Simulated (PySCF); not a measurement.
# Löwdin shares of the frontier orbitals

C₃H₁₄AlNOSi.
Z-matrix (Å and degrees, PBE0-D3(BJ)/def2-SVP geometry), rows numbered from 1:
```
C 
N   1  1.4675
C   2  1.4684  1  110.47
C   2  1.4656  1  110.94  3   123.39
Al  2  2.0599  1  108.18  3  -117.93
O   5  1.7443  2   97.91  1    59.59
Si  6  1.6343  5  159.56  2   172.76
H   1  1.0986  2  109.37  3   178.49
H   1  1.0979  2  108.94  3    60.17
H   1  1.1040  2  110.85  3   -60.82
H   3  1.0980  2  108.95  1   -60.65
H   3  1.0984  2  109.33  1  -179.07
H   3  1.1040  2  110.80  1    60.26
H   4  1.0990  2  109.42  1    58.85
H   4  1.0990  2  109.42  1   177.67
H   4  1.1040  2  110.99  1   -61.73
H   5  1.6028  2  100.75  1   177.92
H   5  1.6024  2  100.93  1   -58.69
H   7  1.4991  6  110.95  5   116.61
H   7  1.5000  6  110.48  5  -124.57
H   7  1.4982  6  112.32  5    -4.16
```

Computed, not measured: TDDFT B3LYP/def2-SVPD, vertical, gas phase, core orbitals frozen in the response in PySCF.

Kohn–Sham orbitals with the atoms that hold most of them (Löwdin shares over 4%, at most four atoms; ? is withheld):

```csv
orbital,ε (eV),atoms
HOMO-3,-8.44,"N2 21%, Al5 17%, H18 9%, H17 9%"
HOMO-2,-8.07,"O6 29%, Si7 21%, H19 16%, H20 10%"
HOMO-1,-7.76,?
HOMO,-7.04,?
LUMO,?,"Al5 16%, C1 9%, C3 9%, C4 9%"
LUMO+1,0.20,"Al5 20%, Si7 18%, O6 9%, C4 7%"
LUMO+2,0.71,"Al5 28%, Si7 15%, H21 6%, O6 5%"
```

Which atoms hold the HOMO, and with what shares?

Al5 (bonded to N, O and 2 H) 27%; H18 (bonded to Al) 22%; H17 (bonded to Al) 22%; O6 (bonded to Al and Si) 18%. By element: hydrogen 44% or more, aluminium 27%, oxygen 18%.

Which atoms hold the HOMO-1, and with what shares?

O6 (bonded to Al and Si) 37%; Si7 (bonded to O and 3 H) 16%; H21 (bonded to Si) 13%; Al5 (bonded to N, O and 2 H) 8%.

What is the LUMO energy, and the HOMO–LUMO gap?

ε(LUMO) = -0.10 eV; the gap is 6.94 eV (0.2552 hartree).

How does S1 compare with the orbital gap of 6.94 eV?

S1 is at 6.23 eV (f = 0.015), 0.71 eV below the gap, made of HOMO→LUMO (89%), HOMO→LUMO+1 (9%). Without the coupling terms of the response equations the lowest excitation would equal the gap.

Give energy, strength and leading configuration of S1 and S2, and follow the Löwdin shares of the leading atoms from the occupied to the empty orbital.

- S1 (6.23 eV, f 0.015), HOMO→LUMO (89%): Al5 27% → 16%, H18 22% → at most 9%, C1 at most 12% → 9%
- S2 (6.33 eV, f 0.0068), HOMO→LUMO+1 (88%): Al5 27% → 20%, H18 22% → at most 8%, Si7 at most 12% → 18%

Löwdin shares depend on the basis, the more so with diffuse functions.

Time: 5.4 min of wall time; peak memory 1.1 GiB. Hardware: an Arm Neoverse V2 with one thread, shared host with 32 logical CPUs at a one-minute load of 9.8.

One conformer stands for the species.
